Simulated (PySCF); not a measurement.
**SMILES Brc1cpco1, C₃H₂BrOP**

Cartesian coordinates in Å; atom numbers follow the order of the lines, from 1:
```xyz
8

Br    2.699   -0.339   -0.355
C     0.859   -0.051   -0.107
C     0.219    1.118    0.140
P    -1.519    0.830    0.291
C    -1.189   -0.823    0.006
O     0.100   -1.140   -0.185
H     0.713    2.067    0.228
H    -1.871   -1.653   -0.042
```

Method: PySCF 2.14.0, GIAO B3LYP/pcSseg-1 magnetisability, rotational g tensor and spin-rotation constants, non-relativistic, gas phase. Geometry: GFN2-xTB.

The calculation is non-relativistic, which matters for the atoms heavier than Zn.

(1) How diamagnetic is it, and how anisotropic?

(2) Split it along the inertial axes a, b, c into diamagnetic and paramagnetic parts about the centre of mass, with the quadrupole moment.

(3) And the rotational g tensor?

## Answers

(1) Isotropic -1262 × 10⁻³⁰ J/T², or -76.0 × 10⁻⁶ cm³/mol; principal values -1674, -1133, -979 × 10⁻³⁰ J/T², anisotropy 633 × 10⁻³⁰ J/T² (root of half the summed squared differences of the principal values). The susceptibility is in cgs units.

(2) 
```tsv
axis	χ (10⁻⁶ cm³/mol)	diamagnetic (10⁻⁶ cm³/mol)	paramagnetic (10⁻⁶ cm³/mol)	summed x² of all electrons (Å²)	quadrupole Θ (D Å)
a	-68.2	-254.4	186.2	265.0	-0.14
b	-58.9	-1173.6	1114.7	48.3	+3.89
c	-100.8	-1329.3	1228.4	11.6	-3.75
```
Anisotropies 2χaa − χbb − χcc = +23.3 and 2χbb − χaa − χcc = +51.2 × 10⁻⁶ cm³/mol. Θ is traceless in Buckingham's convention.

(3) 
```tsv
axis	rotational constant (GHz)	g	nuclear part	electronic part
a	7.5228	-0.0921	0.5659	-0.6580
b	0.9460	-0.0168	0.4786	-0.4954
c	0.8403	+0.0034	0.4884	-0.4850
```
Asymmetric top; isotopes 79Br, 12C, 1H, 16O, 31P; no vibrational averaging.

Cost: the PySCF run behind this (8 atoms in its input) took 20 s of wall time on one thread of Arm Neoverse V1, with a peak memory of 0.69 GiB. The host was shared, so the time is rough.
